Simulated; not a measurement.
`C#CC[SiH2]F` and `F[SiH2]CC[SiH3]` differ in one atom or group.

PBE0-D4/def2-TZVP geometries, multiplicity 1. Each molecule was computed in one conformer, which needn't be the lowest.

```tsv
property	`C#CC[SiH2]F`
HOMO energy (PBE0/def2-TZVPP) / eV	-7.73
HOMO energy (B3LYP/def2-TZVPP) / eV	-7.51
HOMO energy (PBE/def2-TZVPP) / eV	-6.54
HOMO energy (ωB97M-V/def2-TZVPP) / eV	-9.95
LUMO energy (PBE0/def2-TZVPP) / eV	0.20
zero-point energy (PBE0-D4/def2-TZVP) / kJ/mol	174.7
```

**Question.** What does the change do to each property? (Estimate.)

**Answer.** The calculation gave: 
| property | `F[SiH2]CC[SiH3]` | shift |
| --- | --- | --- |
| HOMO energy (PBE0/def2-TZVPP) / eV | -8.48 | -0.75 |
| HOMO energy (B3LYP/def2-TZVPP) / eV | -8.29 | -0.78 |
| HOMO energy (PBE/def2-TZVPP) / eV | -7.19 | -0.65 |
| HOMO energy (ωB97M-V/def2-TZVPP) / eV | -10.71 | -0.76 |
| LUMO energy (PBE0/def2-TZVPP) / eV | 0.19 | -0.01 |
| zero-point energy (PBE0-D4/def2-TZVP) / kJ/mol | 263.2 | 88.5 |

The zero-point energy changes by 88.5 kJ/mol with +12 modes.

B3LYP here is the variant with VWN-RPA as its local correlation; programs differ in this.

Wall times of runs on species here (10 to 14 atoms): PBE0-D4/def2-TZVPP single point (2 runs), 1.6 to 3.1 s each; PBE0-D4/def2-TZVP vibrational analysis (2 runs), 87 s to 1.8 min each. They ran on 4 threads of AMD EPYC 9R45 or Intel Xeon Platinum 8175M (where recorded). Some hosts were shared with other jobs. The program was a development build.
